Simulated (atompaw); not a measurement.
Logarithmic derivatives: fluorine, PAW (atompaw)

atompaw 4.2.0.5 input, output lines left out:

```
F 9
GGA-PBE scalarrelativistic loggrid 1500 logderivrange -7 5 301
2 2 0 0 0 0
2 1 3
0 0 0
c
v
v
1
1.30 1.05 1.30 0.95
y
-4.05
n
y
-2.95
n
custom polynom vanderbiltortho sinc
bessel
1.30
0.75
1.30
1.30
```

The phase is arctan(r·u′/u) with u = r·R(r), unwrapped; energies in Ry, scanned from -7 to 5 Ry. A pole is an energy at which the radial function vanishes at the test radius. The pseudo phase is shifted by a multiple of π to meet the all-electron one at the reference energy, and phase errors are pseudo minus all-electron; the curves can meet again beyond the range given. Levels narrower than the energy grid can be missing from the lists of poles.

Question: For each channel, where are the poles, and over which energies does the pseudopotential scatter like the atom?

Answer:

| channel | radius (bohr) | reference energy (Ry) | poles, all-electron | poles, pseudo | unbroken range about the reference energy with phases within 0.05 rad | phase error 1 Ry above the reference energy (rad) |
| --- | --- | --- | --- | --- | --- | --- |
| s | 1.30 | -5.00 | -2.81 | -2.93, -2.73 | below -2.9 | -0.000 |
| p | 1.30 | -3.60 | -1.85 | -1.85 | below 3.8 | +0.000 |

Phases in the p channel:

| E (Ry) | all-electron | pseudo |
| --- | --- | --- |
| -7.00 | 1.117 | 1.118 |
| -6.52 | 1.065 | 1.066 |
| -6.04 | 0.991 | 0.992 |
| -5.56 | 0.876 | 0.876 |
| -5.08 | 0.678 | 0.678 |
| -4.60 | 0.299 | 0.299 |
| -4.12 | -0.341 | -0.341 |
| -3.64 | -0.920 | -0.920 |
| -3.16 | -1.238 | -1.238 |
| -2.68 | -1.410 | -1.410 |
| -2.20 | -1.516 | -1.516 |
| -1.72 | -1.588 | -1.588 |
| -1.24 | -1.644 | -1.643 |
| -0.76 | -1.689 | -1.688 |
| -0.28 | -1.728 | -1.727 |
| 0.20 | -1.765 | -1.763 |
| 0.68 | -1.801 | -1.798 |
| 1.16 | -1.837 | -1.833 |
| 1.64 | -1.876 | -1.869 |
| 2.12 | -1.919 | -1.908 |
| 2.60 | -1.968 | -1.951 |
| 3.08 | -2.026 | -2.001 |
| 3.56 | -2.098 | -2.059 |
| 4.04 | -2.189 | -2.129 |
| 4.52 | -2.309 | -2.216 |
| 5.00 | -2.471 | -2.325 |

Time and hardware: the atompaw run behind this took 0.36 s on one thread (processor not recorded).
